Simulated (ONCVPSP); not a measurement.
PBEsol ONCV dataset for ytterbium, fully relativistic all-electron reference.

Yb (Z = 70), optimised norm-conserving Vanderbilt (ONCV), made with ONCVPSP 4.0.1 (PBEsol, fully relativistic). Core [Xe], reference 4f14 6s1.5 (charge +0.5). Waves: 6s: rc 2.30 bohr, ncon 5, nbas 8, qcut 2.6 1/bohr, 1 projector; p scattering state at 0.11 Ha: rc 2.00 bohr, ncon 4, nbas 8, qcut 3.6 1/bohr, 2 projectors, debl 1.4 Ha; d scattering state at 0.29 Ha: rc 1.85 bohr, ncon 4, nbas 7, qcut 6.1 1/bohr, 1 projector; 4f: rc 0.75 bohr, ncon 4, nbas 8, qcut 21.4 1/bohr, 2 projectors, debl 2.4 Ha. Local part: polynomial inside 0.65 bohr (lpopt 4, dvloc0 4 Ha). Core correction: Teter function, fcfact 3.5, rcfact 1.7.

Open shells are filled in proportion to 2j + 1.

(1) Does this generation succeed?

Answers

(1) No. ONCVPSP 4.0.1 stopped with "optimize: ERROR ps0norm > uunorm, code will stop": the continuity conditions at rc already need more norm inside rc than the all-electron wave has, so norm conservation cannot be met. It happened in the s channel.

Run time: the ONCVPSP run behind this lasted 0.36 s of wall time on one thread (processor not recorded).
